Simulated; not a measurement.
Reaction: BHSCl (SMILES [S]BCl, doublet) → BHSCl (SMILES S[B]Cl, doublet)
Each species at its own B3LYP-D3(BJ)/def2-TZVP minimum, one conformer.

Wanted: isomerisation energy (0 K, harmonic B3LYP-D3(BJ) zero-point energies), in kJ/mol. Open shells are spin-unrestricted; no spin-orbit coupling. CBS(X,Y): correlation extrapolated as X^-3, Hartree-Fock from the larger set. A bracket is a step between two methods taken in the basis named. Functionals run without relativity, which enters their misses. Double hybrids freeze cores in their MP2 part. 'core' is core correlation in cc-pwCVTZ (1s frozen past Ne), 'X2C' scalar relativity in cc-pVTZ-DK, both at CCSD(T).

CCSD(T)/CBS(cc-pV(T+d)Z,cc-pV(Q+d)Z) + [CCSDT(Q) - CCSD(T)]/cc-pV(D+d)Z + core + X2C gives 65.7 kJ/mol.

Q: What does PBE/def2-TZVPD give here, and how do the other levels compare?

A: PBE gives 58.2 kJ/mol, 7.5 kJ/mol below it. Differences of the others: r2SCAN/def2-TZVPD -9.0; B3LYP/def2-TZVPD 6.2; PBE0/def2-TZVPD -4.1; wB97M-V/def2-TZVPD 6.7; B2PLYP/def2-TZVPD 5.1; CCSD(T)/CBS(cc-pV(T+d)Z,cc-pV(Q+d)Z) + core + X2C 0.2 kJ/mol. Nearer than PBE: B3LYP/def2-TZVPD, PBE0/def2-TZVPD, wB97M-V/def2-TZVPD, B2PLYP/def2-TZVPD, CCSD(T)/CBS(cc-pV(T+d)Z,cc-pV(Q+d)Z) + core + X2C.
